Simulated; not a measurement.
Calculated with an electronic-structure code (gas phase, PBE0-D4/def2-TZVP geometries, no zero-point term in ΔE). CBS: MP2 limit from def2 TZ/QZ plus the TZ coupled-cluster correction, frozen cores. This one scheme is used for every species. Functionals use def2-TZVPP. B3LYP here is the variant with VWN-RPA as its local correlation; programs differ in this. Each species was taken in one conformer, which may not be the lowest.

`N[SiH](Cl)[AlH][OH]` + CH₃OH → `CO[SiH](N)Cl` + `[OH][AlH2]`  (cleavage of the Si–Al bond)

`N[SiH](Cl)[AlH][OH]`:

Z-matrix (Å, degrees):
```
Si
Cl 1 2.105
Al 1 2.444 2 104.1
N 1 1.707 2 114.4 3 119.0
H 1 1.485 2 103.0 3 -125.1
O 3 1.700 1 111.4 2 100.4
H 3 1.587 1 128.3 2 -77.1
H 4 1.008 1 121.7 2 67.5
H 4 1.008 1 119.6 2 -80.6
H 6 0.956 3 124.2 1 -176.0
```

CH₃OH:

Cartesian coordinates in Å:
```
C -0.341 -0.100 0.019
O 0.952 0.197 0.494
H -0.936 -0.404 0.881
H -0.342 -0.927 -0.703
H -0.828 0.768 -0.442
H 1.495 0.466 -0.250
```

`CO[SiH](N)Cl`:

Cartesian coordinates in Å:
```
C 0.402 0.963 1.606
O -0.269 0.685 0.397
Si -0.010 -0.646 -0.510
N -0.927 -0.662 -1.929
Cl 1.980 -0.666 -1.041
H 1.467 1.147 1.431
H 0.301 0.138 2.321
H -0.043 1.858 2.043
H -0.294 -1.857 0.291
H -1.906 -0.898 -1.905
H -0.700 -0.062 -2.705
```

`[OH][AlH2]`:

Z-matrix (Å, degrees):
```
Al
O 1 1.696
H 1 1.585 2 119.7
H 1 1.577 2 116.0 3 -180.0
H 2 0.956 1 123.4 3 -0.0
```

CCSD(T)/CBS gives -112.4 kJ/mol.

Another level gave -110.8 kJ/mol. Which?
A. revPBE/def2-TZVPP
B. PBE0/def2-TZVPP
C. B3LYP-D4/def2-TZVPP
D. LC-ωPBE/def2-TZVPP

C. B3LYP-D4 -110.8, LC-ωPBE -106.6, revPBE -82.2, PBE0 -95.1 kJ/mol.

What do rigid-rotor, harmonic-oscillator terms from PBE0-D4/def2-TZVP frequencies (298.15 K, 1 bar) make of the CCSD(T)/CBS value? (An estimate is asked.)

Computed: ΔZPE = -9.3 kJ/mol, ΔH = -122.6 kJ/mol, ΔS = -5 J/(mol·K), ΔG = -121.1 kJ/mol. Modes under 50 cm⁻¹ make the entropy rough.

Largest T1 diagnostic among the species: 0.012.

At CCSD(T), def2-SVP lies +3.5 kJ/mol from the extrapolated value and def2-TZVPP −1.6 kJ/mol. In def2-TZVPP, CCSD(T) changes the Hartree–Fock value by +16.5 kJ/mol (the triples alone add +2.0 kJ/mol) and MP2 changes it by +8.3 kJ/mol.

CCSD(T)/CBS has its own doubt, a few kJ/mol and more with outer-core shells, so smaller differences from it don't rank the levels.

Wall-clock times of runs on species here (5 to 11 atoms): LC-wPBE/def2-TZVPP single point (2 runs), 0.86 to 3.1 s each; PBE0-D4/def2-TZVPP single point (4 runs), 0.7 to 3.4 s each; CCSD(T)/def2-SVP single point (4 runs), 0.51 to 5 s each; PBE0-D4/def2-TZVP relaxation (4 runs), 2.9 to 87 s each; CCSD(T)/def2-TZVPP single point (4 runs), 2.9 s to 2.9 min each; PBE0-D4/def2-TZVP vibrational analysis (4 runs), 22 s to 2.7 min each. They ran on 2 to 4 threads of Arm Neoverse V1 or Intel Xeon at 2.8 GHz (where recorded). Some hosts were shared, and the program was a development build.
